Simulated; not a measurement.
Reactions of `CCCCN`.

Program: an electronic-structure code. Geometries: PBE0-D4/def2-TZVP. ΔE: electronic, gas phase. CBS: MP2 limit from def2 TZ/QZ plus the TZ coupled-cluster correction, frozen cores. This one scheme is used for every species. Functionals use def2-TZVPP. Triplets are unrestricted, without spin–orbit coupling. def2 core potentials past Kr. For Cd outer-core shells are correlated without core-valence functions, which leaves a few kJ/mol of doubt a bond. One conformer a species, not always the lowest.

| reaction | ωB97X-V (eV) | CCSD/CBS(def2) (eV) | PBE0-D4 (eV) |
| --- | --- | --- | --- |
| `CCCCN` + H₂ → `CCN` + `CC` | -0.65 | -0.67 | -0.66 |
| `CCCCN` → `[CH2]` (triplet) + `CCCN` | 4.60 | 4.37 | 4.46 |
| `CCCCN` + NH₃ → `CCCN` + CH₃NH₂ | 0.39 | 0.42 | 0.40 |
| `CCCCN` + `COC(=O)OC` → `CCCOC(=O)OC` + `CCN` | -0.14 | -0.15 | -0.15 |
| `CCCCN` + `[NH2][Cd][OH]` → `C[O][Cd][NH2]` + `CCCN` | 0.60 | 0.68 | 0.62 |
| `CCCCN` + H–F → `NCCCF` + CH₄ | 0.22 | 0.35 | 0.30 |
| `CCCCN` + `O[SiH](F)O[SiH2]Cl` → `CO[SiH](F)O[SiH2]Cl` + `CCCN` | 0.55 | 0.59 | 0.58 |
| `CCCCN` + `CN(C)C` → `CN(C)CCCN` + `CC` | -0.09 | -0.06 | -0.09 |
| `CCCCN` + `C#CCCC` → `CCCC#CCCCC` + NH₃ | -0.59 | -0.60 | -0.65 |
| `CCCCN` + `C#CCC` → `CCC#CCCC` + CH₃NH₂ | -0.16 | -0.14 | -0.21 |

(1) Give the CCSD(T)/CBS values in the same order. (An estimate is asked.)

Largest T1 diagnostic: 0.016, for `C[O][Cd][NH2]`.

## Answers

(1) The calculation gave: -0.62, 4.49, 0.44, -0.14, 0.69, 0.37, 0.61, -0.08, -0.62, -0.14 eV.

Wall-clock times of runs on species here (2 to 25 atoms): PBE0-D4/def2-TZVPP single point (23 runs), 0.05 to 14 s each on 2 to 4 threads, plus one NVIDIA H100 GPU for 5 of the runs; PBE0-D4/def2-TZVP vibrational analysis (17 runs), 0.15 s to 2.6 min each on 2 to 4 threads. They ran on various AMD EPYC, Arm Neoverse and Intel Xeon processors (where recorded). Some hosts and some GPUs were shared, and the program was a development build.
